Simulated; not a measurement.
Stretching the Si1–H2 bond in BrHSi (SMILES [SiH]Br) (multiplicity 1 held, fragments rigid). Energies count from the point at 1.524 Å.
Geometry at that point (charge 0, multiplicity 1):
```xyz
3

Si    -0.897    -0.761     1.062
H     -1.893    -1.229     0.008
Br     0.413     0.340    -0.425
```

R- and RO- levels are restricted; in cc, def2 and unpolarised 6-31G sets they are followed outwards from rest. Unrestricted levels (U-) break spin symmetry where that is lower. Active spaces are followed from a long bond inwards. Levels need not reach the same state.

Frozen-core correlation. Filled d and f shells under p-block atoms count as core.

Programs: an electronic-structure code. Each number belongs to the level named beside it.

```csv
level,energy at R = 4.877 Å (eV)
R-HF/def2-SVP,6.469
U-MP2/def2-SVP,2.866
R-SCS-MP2/def2-SVP,3.973
U-SCS-MP2/def2-SVP,(withheld)
R-CCSD/def2-SVP,3.515
U-CCSD/def2-SVP,3.099
R-CCSDT/def2-SVP,3.133
"CASSCF(2,2)/def2-SVP",2.875
"FIC-MRCISD+Q on CASSCF(2,2)/def2-SVP",3.104
```

At this distance the bond is broken and restricted CCSD ends too high (3.515 eV, against 3.133 eV from R-CCSDT and 3.104 eV from FIC-MRCISD+Q), as do R-HF and R-SCS-MP2: this is a failure of these methods on a closed-shell reference, not the bond's true energy.

Problem. Fill in the missing entries.

Solution. 
- U-SCS-MP2/def2-SVP, energy at R = 4.877 Å (eV): 2.943

Doubts at one or more of the structures used: a restricted determinant that unrestricted orbitals would lower (R-HF/def2-SVP, R-SCS-MP2/def2-SVP, R-CCSD/def2-SVP, R-CCSDT/def2-SVP); a spin-contaminated determinant (U-MP2/def2-SVP, U-SCS-MP2/def2-SVP, U-CCSD/def2-SVP); other coupled-cluster roots lie near (R-CCSD/def2-SVP, R-CCSDT/def2-SVP); T1 above 0.05 (R-CCSD/def2-SVP, U-CCSD/def2-SVP, R-CCSDT/def2-SVP).
